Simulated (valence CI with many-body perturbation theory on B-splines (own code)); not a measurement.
**Energy levels of Lr⁵⁴⁺**

Computed by valence CI with perturbative core correlation (CI+MBPT): three valence electrons over a frozen Dirac-Fock core [Kr] 4d10, radial functions for each j: 7 s, 7 p, 7 d, 7 f, 4 g, 2 h, with the one-electron correlation potential Σ1, the two-electron term Σ2, the three-electron term Σ3, Breit, model QED; selected CI, second order for the rest, scaled by the run's own slope (own B-spline code, finite nucleus).

No measured spectrum was set against this ion. As an estimate, large intervals hold to a few tenths of a per cent, small ones and those within an open d or f shell to about a per cent. The list stops below the first excitations out of the core.

Levels 1 to 41 of 41, with energies above the lowest level, (4f5/2^3) J=9/2. "Leading %" is the weight of the configuration and term that name the level; weights of strongly mixed levels are sums over their largest components and can fall short. In the jj column 3d3/2^4 stands for four electrons in 3d with j = 3/2.

```tsv
No.	Configuration	Term	J	E (cm⁻¹)	Leading %	g	Leading jj
1	4f3	4I°	9/2	0	57	0.815	4f5/2^3 (98 %)
2	4f3	2D°	3/2	70965	44	0.805	4f5/2^3 (98 %)
3	4f3	4G°	5/2	117170	40	0.806	4f5/2^3 (97 %)
4	4f3	4I°	11/2	209190	86	0.975	4f5/2^2 4f7/2 (99 %)
5	4f3	2G°	9/2	245640	35	0.989	4f5/2^2 4f7/2 (98 %)
6	4f3	2K°	13/2	271510	57	0.995	4f5/2^2 4f7/2 (96 %)
7	4f3	4F°	5/2	273120	64	0.996	4f5/2^2 4f7/2 (99 %)
8	4f3	4S°	3/2	275810	35	1.252	4f5/2^2 4f7/2 (99 %)
9	4f3	2G°	7/2	276600	54	0.984	4f5/2^2 4f7/2 (99 %)
10	4f3	2L°	15/2	304350	49	1.011	4f5/2^2 4f7/2 (96 %)
11	4f3	4G°	7/2	309470	58	1.062	4f5/2^2 4f7/2 (98 %)
12	4f3	4D°	5/2	329790	38	1.081	4f5/2^2 4f7/2 (98 %)
13	4f3	4D°	1/2	329830	65	0.224	4f5/2^2 4f7/2 (100 %)
14	4f3	4D°	3/2	330850	42	1.038	4f5/2^2 4f7/2 (97 %)
15	4f3	2I°	11/2	332850	44	1.032	4f5/2^2 4f7/2 (98 %)
16	4f3	2H°	9/2	359480	38	1.058	4f5/2^2 4f7/2 (92 %)
17	4f3	4I°	13/2	447090	69	1.050	4f5/2 4f7/2^2 (96 %)
18	4f3	4D°	7/2	465510	41	1.212	4f5/2^2 4f7/2 (80 %)
19	4f3	2H°	9/2	484130	41	1.068	4f5/2 4f7/2^2 (98 %)
20	4f3	4I°	15/2	493230	49	1.073	4f5/2 4f7/2^2 (92 %)
21	4f3	2H°	11/2	495200	66	1.093	4f5/2 4f7/2^2 (97 %)
22	4f3	4F°	7/2	497730	45	1.071	4f5/2 4f7/2^2 (95 %)
23	4f3	4S°	3/2	507190	40	1.286	4f5/2 4f7/2^2 (99 %)
24	4f3	2D°	5/2	528700	67	1.167	4f5/2 4f7/2^2 (98 %)
25	4f3	4G°	9/2	530650	48	1.101	4f5/2 4f7/2^2 (96 %)
26	4f3	2P°	1/2	546930	65	0.421	4f5/2 4f7/2^2 (100 %)
27	4f3	2I°	11/2	547730	38	1.081	4f5/2 4f7/2^2 (98 %)
28	4f3	2I°	13/2	553200	85	1.047	4f5/2 4f7/2^2 (99 %)
29	4f3	2L°	17/2	561500	100	1.050	4f5/2 4f7/2^2 (100 %)
30	4f3	2D°	3/2	567530	46	0.998	4f5/2 4f7/2^2 (98 %)
31	4f3	2F°	5/2	580310	48	0.971	4f5/2 4f7/2^2 (99 %)
32	4f3	4D°	7/2	600910	35	1.170	4f5/2 4f7/2^2 (85 %)
33	4f3	2G°	9/2	623360	73	1.066	4f5/2 4f7/2^2 (93 %)
34	4f3	2F°	7/2	647690	48	1.047	4f5/2 4f7/2^2 (94 %)
35	4f3	2K°	15/2	701830	49	1.098	4f7/2^3 (95 %)
36	4f3	2F°	5/2	725720	55	0.999	4f5/2 4f7/2^2 (79 %)
37	4f3	2G°	9/2	734380	50	1.116	4f7/2^3 (96 %)
38	4f3	2H°	11/2	759050	51	1.120	4f7/2^3 (97 %)
39	4f3	2D°	3/2	762870	44	1.104	4f7/2^3 (99 %)
40	4f3	2F°	5/2	850010	58	1.006	4f7/2^3 (78 %)
41	4f3	2F°	7/2	882560	62	1.111	4f7/2^3 (93 %)
```

The ionisation energy to 4f2 3H_4 of the next ion comes out as 3130.5 eV (NIST: 3060 ± 150 eV (theoretical)). All 41 levels together are meant to be complete up to 2352200 cm⁻¹.

Time and hardware: the run behind this needed 44 s (wall time) on one thread of Intel Xeon at 2.3 GHz. The host was shared with other jobs, which can slow a run.
